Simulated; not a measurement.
Basis-set extrapolation for `C[SiH]1C[SiH2]C1` (PBE0-D4/def2-TZVP geometry, frozen core). Multiplicity 1, RHF reference.

```csv
,def2-TZVPP,def2-QZVPP
HF,-697.374635,-697.398134
MP2 correlation,-0.772296,-0.823115
CCSD(T) correlation,-0.869793,not run
```

Energies in hartree. Use E(X) = E(∞) + A·exp(−7.88·√X) for Hartree–Fock and E(X) = E(∞) + B·X^(−2.97) for correlation, with X = 3 and 4, and add CCSD(T) minus MP2 of the smaller set to the MP2 limit.

**Question.** What is the CCSD(T) energy at the basis-set limit?

**Answer.** HF limit: -697.398134 + (-0.023499) × 0.13774 = -697.40137. MP2 limit: -0.823115 + (-0.050819) × 0.74074 = -0.86076. Higher-order term: -0.869793 − (-0.772296) = -0.09750. Total: -698.35963 hartree, 3.13 eV below CCSD(T)/def2-TZVPP.

Wall-clock times of runs on this molecule (15 atoms): PBE0-D4/def2-TZVPP single point, 3.7 s; CCSD(T)/def2-TZVPP single point, 9.5 min. They ran on 4 threads of AMD EPYC 7B13. The hosts were shared, and the program was a development build.
